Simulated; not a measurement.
Harmonic frequencies (cm⁻¹) at PBE0-D4/def2-TZVP from the program: 33, 136, 157, 191, 262, 320, 399, 422, 558, 596, 728, 788, 818, 876, 1961, 1976, 2221, 2428.

Each molecule was computed in one conformer, which needn't be the lowest.

Problem. Which molecule is it?
A. `CBOC=O`
B. `C=C(F)[SiH](O)F`
C. `F[SiH]([GaH2])[SeH]`
D. `F[SiH2][SbH][SeH]`

Solution. C.

Wall times of runs on species here: PBE0-D4/def2-TZVP vibrational analysis (4 runs), 50 s to 2.7 min each. They ran on 2 to 4 threads of various AMD EPYC, Arm Neoverse and Intel Xeon processors. Shared hosts; development build.
